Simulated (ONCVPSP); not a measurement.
Logarithmic derivatives: Th (Z = 90), ONCV

```
Element                 : Th
Generator               : ONCVPSP 4.0.1
Type                    : optimised norm-conserving Vanderbilt (ONCV)
Functional              : PBE
Relativity              : scalar-relativistic
Frozen core             : [Xe] 4f14 5d10
Valence charge          : 12
Reference configuration : 6s2 6p6 6d2 7s1 7p1
Partial waves           : 6s+7s: rc 2.30 bohr, ncon 4, nbas 9, qcut 5.8 1/bohr, 2 projectors; 6p+7p: rc 2.80 bohr, ncon 3, nbas 7, qcut 5.8 1/bohr, 2 projectors; 6d: rc 3.90 bohr, ncon 5, nbas 9, qcut 3.9 1/bohr, 2 projectors, debl 1.9 Ha; f scattering state at 0.03 Ha: rc 3.70 bohr, ncon 4, nbas 8, qcut 3 1/bohr, 2 projectors, debl 1.1 Ha
Local potential         : polynomial inside 1.95 bohr (lpopt 5, dvloc0 4 Ha)
Core correction         : none
```

In the f channel the program set the typed energies aside and used -0.187, 0.913 Ha.

The phase is arctan(r·R′/R) of the radial function R(r), unwrapped; energies in Ha, scanned from -3 to 5 Ha. A pole is an energy at which the radial function vanishes at the test radius. The pseudo phase is shifted by a multiple of π to meet the all-electron one at the reference energy, and phase errors are pseudo minus all-electron; the curves can meet again beyond the range given. Levels narrower than the energy grid can be missing from the lists of poles.

Q: For each channel, where are the poles, and over which energies does the pseudopotential scatter like the atom?

A:

```tsv
channel	radius (bohr)	reference energy (Ha)	poles, all-electron	poles, pseudo	unbroken range about the reference energy with phases within 0.05 rad	phase error 1 Ha above the reference energy (rad)
s	2.34	-0.19	-1.43, 3.82	-1.43, 3.76	the whole range	-0.002
p	2.83	-0.07	-0.69, 2.72	-0.69, 2.61	below 3.5	-0.007
d	3.96	-0.15	-0.00, 1.56, 4.02	-0.00, 1.56, 3.83	below 2.5	-0.003
f	3.75	-0.19	-0.17, 1.13, 3.18	-0.17, 1.14, 4.79	below 1.6	+0.001
```

Phases in the f channel:

| E (Ha) | all-electron | pseudo |
| --- | --- | --- |
| -2.98 | 1.451 | 1.450 |
| -2.76 | 1.446 | 1.445 |
| -2.54 | 1.440 | 1.439 |
| -2.32 | 1.433 | 1.432 |
| -2.10 | 1.426 | 1.425 |
| -1.88 | 1.417 | 1.415 |
| -1.66 | 1.406 | 1.405 |
| -1.44 | 1.393 | 1.391 |
| -1.22 | 1.376 | 1.374 |
| -1.00 | 1.353 | 1.351 |
| -0.78 | 1.320 | 1.319 |
| -0.56 | 1.266 | 1.265 |
| -0.34 | 1.123 | 1.123 |
| -0.12 | -1.778 | -1.778 |
| 0.10 | -2.156 | -2.147 |
| 0.32 | -3.114 | -3.068 |
| 0.54 | -4.228 | -4.216 |
| 0.76 | -4.528 | -4.526 |
| 0.98 | -4.654 | -4.654 |
| 1.20 | -4.738 | -4.734 |
| 1.42 | -4.823 | -4.804 |
| 1.64 | -4.963 | -4.887 |
| 1.86 | -5.498 | -5.023 |
| 2.08 | -7.266 | -5.368 |
| 2.30 | -7.624 | -6.531 |
| 2.52 | -7.730 | -7.333 |
| 2.74 | -7.786 | -7.559 |
| 2.96 | -7.824 | -7.655 |
| 3.18 | -7.854 | -7.710 |
| 3.40 | -7.884 | -7.746 |
| 3.62 | -7.918 | -7.772 |
| 3.84 | -7.965 | -7.792 |
| 4.06 | -8.049 | -7.809 |
| 4.28 | -8.307 | -7.824 |
| 4.50 | -9.981 | -7.837 |
| 4.72 | -10.704 | -7.850 |
| 4.94 | -10.840 | -7.863 |

Run time: the ONCVPSP run behind this took 8 s of wall time on one thread (processor not recorded).
